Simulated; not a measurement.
Isomers of C2H5BOSi, relaxed with PBE0-D4/def2-TZVP; electronic energies, one conformer each and not always the lowest. Functionals use def2-TZVPP; CBS adds triple-zeta CCSD(T) − MP2 to the MP2 limit of def2-TZVPP and def2-QZVPP.

(1) Order them by energy at frozen-core CCSD(T)/CBS, lowest first. (Estimate.)
A. `OB1C=C1[SiH3]`
B. `BC1=C[SiH2]O1`
C. `B/C=C1\O[SiH2]1`
D. `BO[SiH2]C#C`

(2) How do B2PLYP, B3LYP, PBE0-D4, r2SCAN-D4 place them (kJ/mol, against `BO[SiH2]C#C`)? (Estimate.)

Answers

(1) D (0.0 kJ/mol), A (67.7 kJ/mol), B (147.8 kJ/mol), C (214.9 kJ/mol).

(2) The calculation gave: 
```csv
isomer,B2PLYP,B3LYP,PBE0-D4,r2SCAN-D4
`OB1C=C1[SiH3]`,68.1,59.5,22.1,38.7
`B/C=C1\O[SiH2]1`,208.9,198.2,169.5,174.5
`BC1=C[SiH2]O1`,152.2,146.7,112.4,124.5
```

B3LYP here is the variant with VWN-RPA as its local correlation; programs differ in this.

Wall times of runs on species here: CCSD(T)/def2-TZVPP single point (4 runs), 2.2 to 9.5 min each. They ran on 2 threads of various AMD EPYC, Arm Neoverse and Intel Xeon processors. Shared hosts; development build.
